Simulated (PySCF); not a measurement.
## Static response to an electric field

Compound: mer-W(CNMe)3(CO)3, C9H9N3O3W (singlet state).
Geometry (PBE0-D3(BJ)/def2-SVP, Å), atoms numbered from 1 in this order:
```xyz
25
C9H9N3O3W angstrom
W     -0.7931    0.0028   -0.0008
C     -0.7885    0.0006    2.0953
N     -0.7935   -0.0012    3.2729
C     -0.8342   -0.0016    4.6710
H     -1.8760    0.0049    5.0299
H     -0.3248    0.8879    5.0752
H     -0.3366   -0.8980    5.0744
C     -0.7844    0.0017   -2.0970
N     -0.7876   -0.0020   -3.2746
C     -0.8386   -0.0062   -4.6725
H     -1.8811    0.0580   -5.0236
H     -0.3951   -0.9310   -5.0749
H     -0.2824    0.8508   -5.0847
C      1.3180   -0.0036   -0.0024
N      2.4943   -0.0073   -0.0055
C      3.8936   -0.0043   -0.0042
H      4.2821   -0.5688    0.8583
H      4.2776    1.0264    0.0545
H      4.2841   -0.4679   -0.9240
C     -2.8336    0.0052   -0.0019
O     -3.9859    0.0036   -0.0028
C     -0.7795    2.0594    0.0026
O     -0.7683    3.2098    0.0070
C     -0.7897   -2.0527   -0.0007
O     -0.7868   -3.2030   -0.0010
```

Level: wB97X-D/def2-SVPD (PySCF), static field, nuclei fixed, core orbitals frozen in the response. The polarisability tensor in these axes (au):

```
x   225.69  -0.02  -0.07
y    -0.02 187.98   0.13
z    -0.07   0.13 269.28
```

Question: What are the eigenvalues, a third of the trace, and Δα (Δα² = ½Σ(αi − αj)² over the three pairs)?

Answer: Principal values 187.98, 225.69 and 269.28 au; mean 227.65 au = 33.73 Å³ = 37.53 × 10⁻⁴⁰ C²·m²/J; Δα = 70.47 au (31 % of the mean).

Question: What is the dipole moment, and where does it point?

Answer: (5.84, -0.01, 0.00) D, 5.84 D in size, pointing from the negative to the positive side. Measured along this direction, the outermost atoms are O21 at the negative end and H19, H17 and H18 at the positive end.

Question: Find the Langevin capture rate constant for NH4+ (18.034 u) meeting this molecule (391.015 u), k = 2.342 × 10⁻⁹ cm³/s × √(α in Å³ / reduced mass in u).

Answer: The reduced mass is 17.24 u, so k = 3.28 × 10⁻⁹ cm³/s. The formula leaves out the permanent dipole, which adds to the capture rate.

Question: Sum over states: ᾱ = Σ f/ω², ω in Eh. What share falls to these 10 lowest TDDFT singlets (eV, f)? 3.23, 0.0000; 3.26, 0.0122; 3.32, 0.0120; 3.33, 0.0022; 3.34, 0.0002; 3.47, 0.0000; 3.81, 0.0156; 3.86, 0.0006; 4.08, 0.0198; 4.11, 0.0000.

Answer: They add up to 3.52 au, 1.5 % of the 227.65 au; the largest single term is 0.88 au, from the state at 4.08 eV. Terms in order: 0.00, 0.85, 0.81, 0.15, 0.01, 0.00, 0.79, 0.03, 0.88, 0.00 au. Higher excitations give the rest. The strengths listed sum to 0.063.

Question: Along which axes do the principal values lie, and how far do the nuclei extend along each?

Answer: Largest value along (0.00, 0.00, 1.00), where the nuclei span 10.16 Å; middle along (1.00, 0.00, 0.00), 8.27 Å; least along (0.00, 1.00, 0.00), 6.41 Å. The response follows the extents in order.

Geometry: PBE0-D3(BJ)/def2-SVP; no solvent, vibrations or thermal averaging. Atoms past krypton carry effective core potentials; spin–orbit coupling is left out.

The pairwise dispersion term of wB97X-D wasn't added to the energies; at a given geometry it leaves orbitals and properties as they are.

The TDDFT wB97X-D/def2-SVPD run behind this (25 atoms in its input) took 2.5 min (wall time) on 2 threads of Intel Xeon 6975P-C, with a peak memory of 3.7 GiB. The host was shared with other jobs, which can slow a run.
